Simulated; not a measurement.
Someone meant to run HF/3-21G on F5Nb, triplet, at a GFN2-xTB geometry (such geometries of metal compounds can be far from the true shape) (the triplet is an excited state: NbF5 is formally d0, with a closed-shell singlet ground state) (all electrons, no relativity).

Input for the program:
Input:
```yaml
crystal:
  periodic: [false, false, false]
  atoms:
    - {symbol: Nb, position_ang: [0.17212905, 0.11941241, 0.07535839]}
    - {symbol: F, position_ang: [1.10212295, -0.60038750, -1.24751630]}
    - {symbol: F, position_ang: [-0.93541462, 0.71603936, 1.32050149]}
    - {symbol: F, position_ang: [-1.53992607, -0.02202743, -1.21052889]}
    - {symbol: F, position_ang: [-0.95290215, -1.70734151, 0.11916440]}
    - {symbol: F, position_ang: [1.54197643, 1.06972720, 0.67507994]}
basis:
  gaussian:
    orbitals: 3-21G.json
hamiltonian:
  xc: hf
total_charge: 1
magnetization: {spin_polarized: true, initial_magnetization: 2}
```
The basis file holds 3-21G in the JSON format of the Basis Set Exchange.

Output, abridged:

```
Error: a molecule whose nuclei and cores have a total charge of 86 cannot have a net charge of 1 together with 2 unpaired electrons
```

Task: Why isn't this the intended calculation, and what should change?

Result: The charge was typed as 1. The program stops before any SCF cycle: `Error: a molecule whose nuclei and cores have a total charge of 86 cannot have a net charge of 1 together with 2 unpaired electrons`. Mend: total_charge 0.
```diff
   xc: hf
-total_charge: 1
 magnetization: {spin_polarized: true, initial_magnetization: 2}
```
The mended run converges to -4230.43087 Eh.
